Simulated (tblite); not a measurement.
Species: C₃HN₃O.
InChI=1S/C3HN3O/c4-1-3-6-5-2-7-3/h2H

Level: GFN2-xTB in tblite, geometry and Hessian alike; calculated harmonic values, unscaled, isolated species. The method is semi-empirical: single wavenumbers can be off by several per cent or more.

Harmonic wavenumbers (cm⁻¹): 159.0, 162.8, 469.3, 527.4, 590.0, 657.5, 710.5, 825.5, 956.7, 976.2, 1070.9, 1121.2, 1184.4, 1254.8, 1463.5, 1496.0, 2387.7, 3202.1.

A = 10367, B = 2124, C = 1763 MHz; mass 95.012 u (most abundant isotopes); point group Cs, symmetry number 1.

Question: Zero-point energy?

Answer: Half the sum of the wavenumbers: 9608 cm⁻¹ = 114.93 kJ/mol.

Question: Give the ideal-gas entropy at 273.15 K and 1 bar in the rigid-rotor, harmonic-oscillator model (classical rotation).

Answer: Translation 163.83, rotation 109.86, vibration 30.13: S = 303.8 J/(mol K).

Question: And Cp and H(273.15 K) − H(0)?

Answer: Cp = 76.79 J/(mol K), of which vibrations give 43.54 (their classical limit is 18 R = 149.7); H(273.15 K) − H(0) = 14.11 kJ/mol without the zero-point energy, 5.03 from vibrations.

Question: What must be added to the electronic energy to get the Gibbs energy at 273.15 K and 1 bar?

Answer: ZPE + [H(273.15 K) − H(0)] − T·S = 114.93 + 14.11 − 82.99 = 46.05 kJ/mol.

Question: How do the functions run with temperature in this model?

Answer: 
```tsv
T (K)	S (J/(mol K))	Cp (J/(mol K))	H − H(0) (kJ/mol)	G − H(0) (kJ/mol)	ln q(vib)
100	246.4	45.0	3.76	-20.88	0.21
200	282.4	61.8	9.05	-47.42	0.85
300	311.3	82.3	16.25	-77.13	1.63
500	361.7	115.8	36.30	-144.58	3.44
800	423.0	143.5	75.71	-262.68	6.28
1000	456.2	153.8	105.51	-350.68	8.07
```

q(vib) and H(0) count from the zero-point level.

Question: Which modes carry the vibrational entropy at 273.15 K?

Answer: 159.0 cm⁻¹: 10.03; 162.8 cm⁻¹: 9.84; 469.3 cm⁻¹: 2.63; 527.4 cm⁻¹: 2.06; 590.0 cm⁻¹: 1.59; 657.5 cm⁻¹: 1.20 J/(mol K); the other 12 give 2.78 together.

Hindered rotation and anharmonicity are outside this model.

Time and hardware: the GFN2-xTB harmonic vibrations run behind this (8 atoms in its input) took 0.09 s on one thread of Intel Xeon 6975P-C. The host was shared with other jobs.
